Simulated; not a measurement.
The numbers below are computed, except where a source is named.
The mendelevium ion Md6+, 95 electrons, occupied as [Hg] 5f(5/2: 6, 7/2: 4) 6p(1/2: 2, 3/2: 3) (not the ground configuration).

Code: a radial shooting solver on a logarithmic mesh with Libxc functionals. Model: Dirac Kohn-Sham, relativistic LDA (MacDonald-Vosko exchange, VWN5 correlation), spin-unpolarised, spherical densities, finite nucleus; Fermi nuclear charge, rms radius 5.89 fm (estimated from 0.836 A^(1/3) + 0.57 fm).

Energy parts (eV):
| part | energy |
|---|---|
| total | -971134.58 |
| kinetic | 1252007.83 |
| electron-nucleus | -2560630.09 |
| Hartree | 349831.36 |
| exchange-correlation | -12343.68 |

Orbitals (lengths in bohr, moments of r in powers of bohr):
1s1/2: occ. 2; eigenvalue (eV) -144631.4; <r> 0.01188
2s1/2: occ. 2; eigenvalue (eV) -28110.04; <r> 0.04892
2p1/2: occ. 2; eigenvalue (eV) -27244.42; <r> 0.03901
2p3/2: occ. 4; eigenvalue (eV) -21194.15; <r> 0.05047
3s1/2: occ. 2; eigenvalue (eV) -7368.658; <r> 0.1279
3p1/2: occ. 2; eigenvalue (eV) -6963.198; <r> 0.1194
3p3/2: occ. 4; eigenvalue (eV) -5533.222; <r> 0.1398
3d3/2: occ. 4; eigenvalue (eV) -4897.086; <r> 0.1198
3d5/2: occ. 6; eigenvalue (eV) -4622.438; <r> 0.1257
4s1/2: occ. 2; eigenvalue (eV) -2035.555; <r> 0.2756
4p1/2: occ. 2; eigenvalue (eV) -1845.395; <r> 0.2722
4p3/2: occ. 4; eigenvalue (eV) -1454.767; <r> 0.3112
4d3/2: occ. 4; eigenvalue (eV) -1154.670; <r> 0.3042
4d5/2: occ. 6; eigenvalue (eV) -1085.245; <r> 0.3153
4f5/2: occ. 6; eigenvalue (eV) -687.6691; <r> 0.2972
4f7/2: occ. 8; eigenvalue (eV) -668.1682; <r> 0.3024
5s1/2: occ. 2; eigenvalue (eV) -534.4376; <r> 0.5575
5p1/2: occ. 2; eigenvalue (eV) -454.8464; <r> 0.5728
5p3/2: occ. 4; eigenvalue (eV) -351.6333; <r> 0.6537
5d3/2: occ. 4; eigenvalue (eV) -234.7443; <r> 0.7094
5d5/2: occ. 6; eigenvalue (eV) -219.2710; <r> 0.7362
6s1/2: occ. 2; eigenvalue (eV) -139.5409; <r> 1.183
6p1/2: occ. 2; eigenvalue (eV) -113.8485; <r> 1.281
6p3/2: occ. 3; eigenvalue (eV) -94.2822; <r> 1.477
5f5/2: occ. 6; eigenvalue (eV) -88.1769; <r> 0.9491
5f7/2: occ. 4; eigenvalue (eV) -85.6156; <r> 0.9701

The highest occupied level is 5f7/2 at -85.616 eV. The density falls to 0.001 e/bohr^3 at r = 2.91 bohr. The electron density at the nucleus is 1.302e+07 e/bohr^3.

The calculation behind this took 0.19 s of wall time on one thread (processor not recorded).
